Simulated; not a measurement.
Kinetic energies: the exact non-interacting value of the Kohn-Sham orbitals and orbital-free approximations, as 100 (|E| - |E exact|)/|E exact|, negative where the magnitude is too small. Species: Am+ [Rn] 5f7 7s1; Cr+ [Ar] 3d5; Kr [Kr]; Rb4+ [Ar] 3d10 4s2 4p3. All-electron calculation, non-relativistic Kohn-Sham, PBE, spin-polarised, spherical densities, point nucleus. Program: a radial shooting solver on a logarithmic mesh with Libxc functionals. Every spin shell is full or empty, so the densities are truly spherical. Functionals are evaluated on that one density, not self-consistently.

functional	Am+	Cr+	Kr	Rb4+
exact (hartree)	27694.8	1043.10	2751.84	2933.74
Thomas-Fermi	-4.35	-6.70	-5.87	-5.83
TF + vW/9	-0.64	-0.77	-0.72	-0.71
TF + vW/5	+2.33	+3.98	+3.40	+3.38
LC94	+0.04	-0.02	+0.04	+0.05
APBEK	+0.06	+0.08	+0.12	+0.12
revAPBEK	+0.19	+0.36	+0.33	+0.33
Perdew 92	-0.63	-0.76	-0.71	-0.70
Pearson	-0.77	-1.37	-1.06	-1.06
LKT	+14.93	+25.86	+21.78	+21.64
PG1	+11.62	+20.65	+17.20	+17.10
DePristo-Kress	-0.19	-0.09	-0.07	-0.07
Ernzerhof	-0.45	-0.30	-0.38	-0.37

Run times: 4 timed runs behind this took 0.25 to 0.48 s of wall time each, on one thread (processor not recorded).
